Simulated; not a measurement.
C₃H₁₀BNSi (`BN(C=C)[SiH2]C`). Charge 0, multiplicity 1.

```csv
atom,x (Å),y (Å),z (Å)
B1,0.3698,-1.8319,-1.2539
N2,-0.0568,-0.8946,-0.2951
C3,0.0549,-1.1999,1.0705
C4,-0.3208,-0.4336,2.0896
Si5,-0.6815,0.6849,-0.8020
C6,0.5351,2.0432,-0.4224
H7,0.2791,-1.5661,-2.4153
H8,0.8202,-2.8779,-0.8820
H9,0.4995,-2.1733,1.2567
H10,-0.1829,-0.7870,3.1023
H11,-0.7803,0.5397,1.9647
H12,-1.9708,0.9285,-0.1024
H13,-0.9264,0.5844,-2.2584
H14,1.4613,1.8914,-0.9814
H15,0.1187,3.0118,-0.7115
H16,0.7808,2.0806,0.6404
```

Task: What are the harmonic wavenumbers in cm⁻¹ at PBE0-D4/def2-TZVP (finite differences of forces, unscaled)? (Best estimate.)

Result: Computed: 77, 126, 139, 160, 242, 323, 348, 476, 489, 529, 634, 709, 719, 732, 771, 881, 883, 898, 916, 960, 1006, 1021, 1024, 1199, 1256, 1278, 1349, 1376, 1442, 1450, 1453, 1706, 2219, 2257, 2575, 2664, 3054, 3136, 3147, 3173, 3180, 3266.

Task: Is this a minimum?

Result: Yes, all 42 modes are real.

Task: Give the ideal-gas thermochemistry at 298.15 K and 1 bar (rigid rotor, harmonic oscillator; point group C1, symmetry number 1).

Result: Zero-point energy 330.4 kJ/mol; H(298) − E = 355.2 kJ/mol; entropy 370.0 J/(mol·K), of which translation 166.2, rotation 115.0, vibration 88.8; G(298) − E = 244.9 kJ/mol. Modes under 100 cm⁻¹ are hindered rotations or soft bends, so the harmonic entropy is rough.

Task: And at 400, 500, 600, 800 and 1000 K?

Result: 
| T (K) | H − E (kJ/mol) | S (J/mol/K) | G − E (kJ/mol) |
| --- | --- | --- | --- |
| 400 | 371.2 | 415.7 | 204.9 |
| 500 | 390.0 | 457.7 | 161.2 |
| 600 | 411.5 | 496.8 | 113.4 |
| 800 | 460.5 | 567.1 | 6.9 |
| 1000 | 515.8 | 628.6 | -112.8 |

Wall-clock times of runs on this molecule (16 atoms): PBE0-D4/def2-TZVP relaxation, 61 s; PBE0-D4/def2-TZVP vibrational analysis, 5.8 min. They ran on 4 threads of Arm Neoverse V2. The hosts were shared, and the program was a development build.
